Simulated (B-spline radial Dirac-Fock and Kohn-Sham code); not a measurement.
Form factor and incoherent scattering function of Fr¹⁵⁺

System: the Fr¹⁵⁺ ion, configuration 1s2 2s2 2p6 3s2 3p6 3d10 4s2 4p6 4d10 4f14 5s2 5p6 5d4.

These are calculated numbers from a radial B-spline solver; the model is Dirac-Fock densities. f₀ is the Fourier transform of the spherical electron density, S the Waller-Hartree incoherent function, and s = sin θ/λ. The electron scattering factor follows from the Mott-Bethe formula f_e = 0.023934 Å⁻¹·(Z − f₀)/s².

```
s (Å⁻¹)      f₀       S  f_e (Å)
      0  72.000   0.000        –
   0.08  71.287   0.614   58.763
    0.1  70.892   0.947   38.552
   0.12  70.417   1.344   27.563
   0.14  69.864   1.799   20.925
   0.17  68.899   2.575   14.991
    0.2  67.786   3.444   11.497
   0.24  66.103   4.710    8.683
   0.29  63.746   6.398    6.618
   0.35  60.664   8.483    5.145
   0.42  56.908  10.901    4.083
    0.5  52.640  13.584    3.289
    0.6  47.635  16.794    2.617
   0.72  42.350  20.412    2.061
   0.86  37.188  24.210    1.612
   1.03  32.064  28.141    1.239
   1.23  27.165  32.028    0.947
   1.47  22.542  36.094    0.714
   1.76  18.573  40.466    0.529
   2.11  15.603  45.103    0.384
   2.53  13.404  49.706    0.275
   3.02  11.361  53.729    0.198
   3.62   9.073  57.199    0.142
```

f₀ starts at the number of electrons, 72, and has fallen to half at s ≈ 0.90 Å⁻¹. The sum of ⟨r²⟩ over the electrons is 15.29 bohr². For an ion f_e diverges as s goes to zero, because of the net charge.
